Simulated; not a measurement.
A geometry optimisation was started from the structure below. HfF3 (intended: SMILES [F][Hf]([F])[F]), bond Hf1-F2 stretched by 0.9 A.

```xyz
4

Hf    -0.1865     0.2714     0.1050
F      2.3969    -0.4733    -0.2531
F     -1.0560    -0.4338     1.5307
F     -1.1543     0.6357    -1.3827
```
Charge 0, spin multiplicity 2.

Calculation: PBE0/def2-TZVP with def2 ECPs, unrestricted.

After 6 energy evaluations the energy has fallen by 3.01 eV and the intended bonds are there. The end point (D3h): minimum.

Final geometry:
```xyz
4

Hf     0.0002     0.0006     0.0002
F      1.8716    -0.2905    -0.1693
F     -0.8841    -0.4222     1.6296
F     -0.9876     0.7121    -1.4606
```

At the end point <S²> = 0.75. Spin–orbit coupling is left out, which matters for heavy atoms. The multiplicity was held at 2; other spin states were not compared, and one may lie lower. Bonds are judged by distance (1.2 times the sum of covalent radii, 1.32 for bridging hydrogen, 1.5 where pieces are held stiffly; atoms across a flat four-ring of two O, N, S or halogen bridges, and doubly bridged s-block atoms, are not joined).
